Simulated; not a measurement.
`O/C(F)=[CH]\[GeH3]` + `C#CCO` → `C#C[CH](O)[GeH3]` + `C=C(O)F`  (formal exchange of groups at a Ge–C bond)

Program: an electronic-structure code. Geometries: PBE0-D4/def2-TZVP. ΔE: electronic, gas phase. CBS: MP2 limit from def2 TZ/QZ plus the TZ coupled-cluster correction, frozen cores. This one scheme is used for every species. DFT in def2-TZVPP. B3LYP here is the variant with VWN-RPA as its local correlation; programs differ in this. For Ge outer-core shells are correlated without core-valence functions, which leaves a few kJ/mol of doubt a bond. Scalar relativity is left out up to krypton. One conformer a species, not always the lowest.

| level | ΔE (kJ/mol) | difference from CCSD(T)/CBS |
| --- | --- | --- |
| PBE-D4 | 13.2 | -5.0 |
| B3LYP-D4 | 15.2 | -3.0 |
| PBE | 14.5 | -3.7 |
| PBE0 | 18.7 | 0.5 |
| CCSD/def2-TZVPP | 21.4 | 3.2 |
| CCSD(T)/def2-TZVPP | 20.1 | 1.9 |
| HF/def2-QZVPP | 28.3 | 10.1 |
| SCS-MP2/def2-QZVPP | 20.8 | 2.6 |
| HF/CBS(def2) | 28.3 | 10.1 |
| CCSD/CBS(def2) | 19.5 | 1.3 |
| CCSD(T)/CBS | 18.2 | 0 |

Largest T1 diagnostic among the species: 0.012.

In def2-TZVPP, CCSD(T) changes the Hartree–Fock value by −8.2 kJ/mol (the triples alone add −1.2 kJ/mol) and MP2 changes it by −8.0 kJ/mol. From PBE to PBE0 (25 % exact exchange), in def2-TZVPP and without D4, ΔE moves by +4.2 kJ/mol.

CCSD(T)/CBS has its own doubt, a few kJ/mol and more with outer-core shells, so smaller differences from it don't rank the levels.

Wall times of runs on species here (7 to 11 atoms): PBE-D4/def2-TZVPP single point (4 runs), 1.1 to 4.2 s each; B3LYP-D4/def2-TZVPP single point (4 runs), 1.5 to 8.5 s each; PBE0-D4/def2-TZVP relaxation (4 runs), 11 to 49 s each; CCSD(T)/def2-TZVPP single point (4 runs), 21 s to 6.4 min each. They ran on 2 to 4 threads of various Arm Neoverse processors. The hosts were shared, so the times are rough. The program was a development build.
